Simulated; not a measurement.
Trial structure: Si2Br6, start arrangement: two intended bridges, planar ring.

```xyz
8

Si     0.0000     0.0000    -1.7325
Si     0.0000     0.0000     1.7325
Br     0.0000     2.0005    -2.8875
Br     0.0000    -2.0005    -2.8875
Br     0.0000     2.0005     2.8875
Br     0.0000    -2.0005     2.8875
Br     1.7951     0.0000     0.0000
Br    -1.7951     0.0000     0.0000
```
Charge 0, spin multiplicity 1.

### Question
Where does a relaxation with PBE0/def2-SVP, restricted as run take it?

### Answer
After 7 energy evaluations the energy has fallen by 13.0 kcal/mol and the network of the start is kept, and the end is three-dimensional, 8 bonds (4 Br with 1 neighbour, 2 Br with 2 neighbours, 2 Si with 4 neighbours). The end point (D2h): saddle of order 2, 232i, 130i cm⁻¹. The lowest imaginary mode moves mainly Br7, Br8, Si1 and Si2; the four terminal Br move less, all by the same amount. The symmetry of the start probably held the run here.
Followed downhill from there, the structure relaxes by a further 53.9 kcal/mol and now it ends as separated Br4Si + Br2Si (closest contact Si1···Br7 4.2 Å), SMILES Br[Si](Br)(Br)Br.Br[Si]Br. No longer counted as bonds: Si1–Br7 (2.59 → 4.24 Å), Si1–Br8 (2.59 → 4.24 Å). The end point (C2v): not converged to a minimum (a soft mode at 17i cm⁻¹ is left).

Final geometry:
```xyz
8

Si     0.0000     0.0000    -2.8639
Si     0.0000     0.0000     2.2475
Br     0.0000     1.7558    -4.2848
Br     0.0000    -1.7558    -4.2848
Br     0.0000     1.7999     3.5164
Br     0.0000    -1.7999     3.5164
Br     1.8022     0.0000     0.9768
Br    -1.8022     0.0000     0.9768
```

Another start of this set ends 35.6 kcal/mol lower at this level (Br[Si](Br)(Br)[Si](Br)(Br)Br; D3d). At the end point: Distances between the pieces and their soft modes are only loosely converged. Bonds are judged by distance (1.2 times the sum of covalent radii, 1.32 for bridging hydrogen, 1.5 where pieces are held stiffly; atoms across a flat four-ring of two O, N, S or halogen bridges, and doubly bridged s-block atoms, are not joined).
